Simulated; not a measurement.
# H7OSbSi2: structure from calculated spectroscopic constants

These gas-phase data were calculated for one isomer of H7OSbSi2 at PBE0-D3(BJ)/def2-SVP (harmonic, unscaled wavenumbers; equilibrium rotational constants with average atomic masses):

| Quantity | Value |
| --- | --- |
| rotational constants | 2.542, 1.533, 1 GHz |
| all wavenumbers above 1500 cm⁻¹ | 2249, 2245, 2235, 2213, 2207, 2200, 1912 |

Candidates:

(1) `[SiH3][O][SbH][SiH3]`, a singlet
(2) `[SiH3]O[SiH2][SbH2]`, a singlet

Task: Assign the data to one candidate and say why.

Result: Candidate (1). 6 modes lie between 2000 and 2380 cm⁻¹, one for each Si–H bond, while (2) has 5.

The same quantities for all candidates:

```
     rotational constants (GHz)               wavenumbers above 1500 cm⁻¹  E above the lowest, PBE0-D3(BJ)/def2-SVP (kcal/mol)
(1)             2.542, 1.533, 1  2249, 2245, 2235, 2213, 2207, 2200, 1912                                                 23.5
(2)        4.555, 0.8461, 0.734  2262, 2240, 2237, 2234, 2215, 1963, 1952                                                  0.0
```

Each candidate is one conformer. Atoms past krypton carry core potentials. Programs: an electronic-structure code.

Timing: 4 timed runs behind this (inputs of 11 atoms) took 72 s to 5.9 min of wall time each, on 2 threads of Intel Xeon Platinum 8259CL (Skylake/Cascade Lake). Launch command: `dft run input.yaml --threads 2 --pin off --max-ram 4350MiB --events-out events.jsonl --progress --plain --runs-dir runs`. The hosts were shared with other jobs. The program was a development build.
